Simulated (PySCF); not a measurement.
One of the candidates below gave these computed data.

All candidates are C4H10FNSi.

| technique | computed result |
| --- | --- |
| Rotational structure | rotational constants A, B, C: 2.360, 1.720, 1.324 GHz [GFN2-xTB] |
| UV, first state | lowest singlet excitation: 5.91 eV (210 nm, f = 0.003) [TDDFT CAM-B3LYP/def2-SVPD] |
| UV, strongest line | among the 8 lowest singlet transitions: S4 at 7.00 eV (177 nm, f = 0.286) [TDDFT CAM-B3LYP/def2-SVPD] |
| Triplet | lowest triplet excitation (Tamm–Dancoff): 4.29 eV [TDA CAM-B3LYP/def2-SVPD] |
| NMR, other nuclei | isotropic shieldings of nuclei other than C and H, by class: 241 (1 N), 360 (1 F), 360 (1 Si) ppm [GIAO PBE0/pcSseg-1] |
| 13C NMR | chemical shifts (computed TMS as zero) by class: 153.7 (1 C), 136.7 (1 C), 28.3 (1 C), 24.9 (1 C) ppm [GIAO PBE0/pcSseg-1] |
| Dipole | 2.14 D [CAM-B3LYP/def2-SVPD] |
| Polarisability | 80.5 au [CAM-B3LYP/def2-SVPD] |

The electronic properties come from PySCF, for the isolated species, density fitting. Levels stand in brackets. The structure is a single GFN2-xTB conformer in the gas phase; no vibrational or solvent corrections. NMR classes are plain means over equivalent atoms (diastereotopic ones count apart unless rotation or inversion swaps them), as if these changed places fast.

Question: Which candidate is it?
A. `F[C@@H]([SiH3])[C@H]1CCN1`
B. `CN([SiH2]F)C1CC1`
C. `C=C(C)[Si@@H](F)NC`

Answer: C. It is `C=C(C)[Si@@H](F)NC`. Numbering: `[CH2:1]=[C:2]([CH3:3])[Si@@H:4]([F:5])[NH:6][CH3:7]`. Its formula, C4H10FNSi, gives 1 degree of unsaturation: 0 rings and 1 π bond in the structure found. 4 carbons fall into 4 classes; from least to most shielded: fully substituted alkene carbon [C2] (153.7 ppm), terminal =CH2 carbon [C1] (136.7 ppm), N-methyl carbon [C7] (28.3 ppm), allylic carbon [C3] (24.9 ppm). The other shieldings belong to: 241 ppm, silicon-bound nitrogen [N6]; 360 ppm, silicon-bound fluorine [F5]; 360 ppm, fluorine-bound silicon [Si4]. The optimised geometry has point group C1 and is an asymmetric top.

The others, at the same levels:
- `CN([SiH2]F)C1CC1` fails: it has 3 carbon classes against 4; its computed 13C shifts are 35.9 (1 C), 34.9 (1 C), 5.0 (2 C) ppm, lowest singlet excitation is 5.73 eV (216 nm, f = 0.010) (against 5.91 eV) and lowest triplet excitation (Tamm–Dancoff) is 5.55 eV (against 4.29 eV).
- `F[C@@H]([SiH3])[C@H]1CCN1` fails: its computed 13C shifts are 104.8 (1 C), 62.0 (1 C), 43.2 (1 C), 23.3 (1 C) ppm, lowest singlet excitation is 6.39 eV (194 nm, f = 0.002) (against 5.91 eV) and lowest triplet excitation (Tamm–Dancoff) is 6.13 eV (against 4.29 eV).

Each candidate is one conformer, not necessarily the lowest. The conformers computed, where there is a choice (atom-mapped SMILES and torsion angles):
- `[CH2:1]=[C:2]([CH3:3])[Si@@H:4]([F:5])[NH:6][CH3:7]`: C1–C2–Si4–F5 132°, C2–Si4–N6–C7 57°
- `[CH3:1][N:2]([SiH2:3][F:4])[CH:5]1[CH2:6][CH2:7]1`: C1–N2–Si3–F4 -27°, C1–N2–C5–C6 -156°
- `[F:1][C@@H:2]([SiH3:3])[C@H:4]1[CH2:5][CH2:6][NH:7]1`: F1–C2–C4–C5 155°

Wall times with 17 atoms in the input: PBE0/pcSseg-1 NMR shielding (3 runs), 25 to 89 s each; TDDFT CAM-B3LYP/def2-SVPD (3 runs), 56 s to 2.4 min each. They ran on one thread of Arm Neoverse V1 or Intel Xeon at 2.5 GHz. This isn't a like-for-like benchmark. The hosts were shared with other jobs, which can slow a run.
